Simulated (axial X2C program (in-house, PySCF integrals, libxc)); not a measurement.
**Worked dissociation energy of SiAt: BHandHLYP, scalar-relativistic**

Computed with an in-house all-electron X2C program for linear molecules (integrals from PySCF). Spin-free means the one-electron spin-free X2C Hamiltonian. Basis: At dyall-cv3z [12s14p10d5f1g], Si dyall-v3z [8s7p2d1f] (cores contracted in-house); Gaussian nuclei, density fitting, unrestricted open shells. Masses: At 209.987 u, Si 27.977 u.

Molecular state: M_S = 1/2, Λ = 1 (beyond evenly filled blocks: π+α).

| Item | Value |
| --- | --- |
| E(At) (2M_S = 1, M_L = 1) | -22873.612510 hartree |
| E(Si) (2M_S = 2, M_L = 0) | -289.994619 hartree |
| E(SiAt) at Re | -23163.705624 hartree |
| ωe | 326.4 cm⁻¹ |
| ωexe | 0.942 cm⁻¹ |

**Question.** Work out De and D0.

**Answer.** De = -22873.612510 + (-289.994619) − (-23163.705624) = 0.09850 hartree = 2.680 eV. The zero-point energy is ωe/2 − ωexe/4 = 163 cm⁻¹ = 0.020 eV, so D0 = 2.660 eV.

The state is a single determinant with fixed occupations, the lowest that a limited PBE0 search found. De is counted from the lowest determinant-based energies of the atoms at the same level, without counterpoise correction. The functionals have no current-density term, which raises determinants with orbital currents, atoms included. Spin-free De lacks the spin–orbit lowering of the heavy p-block atom, a tenth of an eV or more for 4p and 5p, up to an eV for 6p and one to two eV for 7p atoms, less what an open-shell molecule gains itself.

Each atomic determinant is the lowest at this level and need not be a pure term. Totals compare only within one Hamiltonian and basis.

Cost: the calculation behind this (2 atoms in its input) took 6.6 s of wall time on one thread (processor not recorded).
